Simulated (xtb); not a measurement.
The aim was a calculation of C3H3 (SMILES [C]1=CC1), doublet, geometry from GFN2-xTB with xtb with GFN2-xTB with ALPB(water).

The xtb input:
```
$ xtb mol.xyz --gfn 2 --chrg 0 --uhf 1 --alpb acetonitriile --json

# file mol.xyz
6

C      0.01666932    -0.11091760     0.82667082
C      0.00408853    -0.69905031    -0.53382474
C     -0.02162935     0.58225352    -0.59208061
H      0.93754951    -0.07354811     1.39599007
H     -0.88439594    -0.10866141     1.42801722
H     -0.04792456     1.54849588    -1.02860011
```

Output, abridged:

```
   ID    Z sym.   atoms
    1    6 C      1-3
    2    1 H      4-6

           -------------------------------------------------
          |                Calculation Setup                |
           -------------------------------------------------

########################################################################
[ERROR] Program stopped due to fatal error
-2- Could not setup defaults
-1- solv_model_loadInternalParam: solvent: 'acetonitriile' is not parametrized
########################################################################
```

Question: What went wrong, and how is it mended?

Answer: The solvent name is misspelt. The program stops before any SCF cycle: `-1- solv_model_loadInternalParam: solvent: 'acetonitriile' is not parametrized`. Mend: a correctly spelt solvent from the ALPB list; the mended run uses water, the solvent that was aimed for.
```diff
-$ xtb mol.xyz --gfn 2 --chrg 0 --uhf 1 --alpb acetonitriile --json
+$ xtb mol.xyz --gfn 2 --chrg 0 --uhf 1 --alpb water --json
```
The mended run converges to -7.73949 Eh.
